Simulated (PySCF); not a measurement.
Match the calculated data to a structure.

All candidates are C3H16Si4.

| technique | computed result |
| --- | --- |
| Dipole | 1.21 D [wB97X-D/def2-SVPD] |
| NMR, other nuclei | isotropic shieldings of nuclei other than C and H, by class: 441 (1 Si), 467 (3 Si) ppm [GIAO KT3/pcSseg-1] |
| Triplet | lowest triplet excitation (Tamm–Dancoff): 5.81 eV [TDA wB97X-D/def2-SVPD] |
| Valence photoelectron | vertical ionisation energy: 9.41 eV [ΔSCF wB97X-D/def2-SVPD] |
| Polarisability | 158.1 au [wB97X-D/def2-SVPD] |
| Rotational structure | rotational constants A, B, C: 0.967, 0.887, 0.798 GHz [PBE0-D3(BJ)/def2-SVP] |
| 13C NMR | chemical shifts (computed TMS as zero) by class: 23.7 (2 C), 19.0 (1 C) ppm [GIAO KT3/pcSseg-1] |
| UV, first state | lowest singlet excitation: 6.49 eV (191 nm, f = 0.020) [TDDFT wB97X-D/def2-SVPD] |

The electronic properties come from PySCF, for the isolated species, density fitting. Levels stand in brackets. Isolated species at its PBE0-D3(BJ)/def2-SVP geometry, gas phase. NMR values are class means; diastereotopic atoms form classes of their own.

Problem. Which candidate is it?
A. `CCC[SiH2][SiH]([SiH3])[SiH3]`
B. `CCC[SiH2][SiH2][SiH2][SiH3]`
C. `CC[SiH2][Si@@H]([SiH3])[SiH2]C`
D. `[SiH3]C[SiH2]C[SiH2]C[SiH3]`
E. `CC(C)[Si]([SiH3])([SiH3])[SiH3]`

Solution. E. It is `CC(C)[Si]([SiH3])([SiH3])[SiH3]`. Numbering: `[CH3:1][CH:2]([CH3:3])[Si:4]([SiH3:5])([SiH3:6])[SiH3:7]`. Its formula, C3H16Si4, gives 0 degrees of unsaturation, so no ring and no π bond. 3 carbons fall into 2 classes; from least to most shielded: methyl carbon [C1/C3] (23.7 ppm, 2 C), sp3 carbon bound to silicon [C2] (19.0 ppm). The other shieldings belong to: 441 ppm, four-coordinate silicon [Si4]; 467 ppm, SiH3 silicon [Si5/Si6/Si7]. The first electron is taken from the HOMO, whose largest Löwdin shares are 0.29 on the four-coordinate silicon, 0.26 on an SiH3 silicon, 0.11 on an SiH3 silicon and 0.07 on an SiH3 silicon. By its constants the optimised geometry is an asymmetric top.

The others, at the same levels:
- `CCC[SiH2][SiH]([SiH3])[SiH3]` fails: it has 3 carbon classes against 2; its computed 13C shifts are 27.7 (1 C), 21.4 (1 C), 16.9 (1 C) ppm, lowest triplet excitation (Tamm–Dancoff) is 6.03 eV (against 5.81 eV) and static isotropic polarisability is 161.0 au (against 158.1 au).
- `CC[SiH2][Si@@H]([SiH3])[SiH2]C` fails: it has 3 carbon classes against 2; its computed 13C shifts are 15.6 (1 C), 9.3 (1 C), -7.0 (1 C) ppm, vertical ionisation energy is 9.26 eV (against 9.41 eV) and rotational constant A is 1.159 GHz (against 0.967 GHz).
- `[SiH3]C[SiH2]C[SiH2]C[SiH3]` fails: its computed 13C shifts are -5.6 (1 C), -10.3 (2 C) ppm, lowest singlet excitation is 8.01 eV (155 nm, f = 0.140) (against 6.49 eV) and vertical ionisation energy is 10.21 eV (against 9.41 eV).
- `CCC[SiH2][SiH2][SiH2][SiH3]` fails: it has 3 carbon classes against 2; its computed 13C shifts are 27.9 (1 C), 21.5 (1 C), 17.0 (1 C) ppm, lowest singlet excitation is 6.64 eV (187 nm, f = 0.100) (against 6.49 eV) and static isotropic polarisability is 161.0 au (against 158.1 au).

Each candidate is one conformer, not necessarily the lowest. Dipoles, sizes and rotational constants follow the conformer. The torsions of the flexible species, by atom-mapped SMILES:
- `[CH3:1][CH:2]([CH3:3])[Si:4]([SiH3:5])([SiH3:6])[SiH3:7]`: C1–C2–Si4–Si5 63°
- `[CH3:1][CH2:2][CH2:3][SiH2:4][SiH:5]([SiH3:6])[SiH3:7]`: C1–C2–C3–Si4 179°, C2–C3–Si4–Si5 -179°, C3–Si4–Si5–Si6 61°
- `[CH3:1][CH2:2][SiH2:3][Si@@H:4]([SiH3:5])[SiH2:6][CH3:7]`: C1–C2–Si3–Si4 180°, C2–Si3–Si4–Si5 -41°, Si3–Si4–Si6–C7 -52°
- `[SiH3:1][CH2:2][SiH2:3][CH2:4][SiH2:5][CH2:6][SiH3:7]`: Si1–C2–Si3–C4 58°, C2–Si3–C4–Si5 179°, Si3–C4–Si5–C6 -63°, C4–Si5–C6–Si7 -177°
- `[CH3:1][CH2:2][CH2:3][SiH2:4][SiH2:5][SiH2:6][SiH3:7]`: C1–C2–C3–Si4 -179°, C2–C3–Si4–Si5 180°, C3–Si4–Si5–Si6 177°, Si4–Si5–Si6–Si7 57°

Wall time of the runs with 23 atoms in the input: KT3/pcSseg-1 NMR shielding (5 runs), 43 s to 1.7 min each; PBE0-D3(BJ)/def2-SVP geometry optimisation (2 runs), 4.4 to 7.6 min each; TDDFT wB97X-D/def2-SVPD (5 runs), 9.4 to 18 min each. They ran on one thread of Arm Neoverse N1 or Intel Xeon 6975P-C. Each time covers all that its run computed. The hosts were shared with other jobs, which can slow a run.
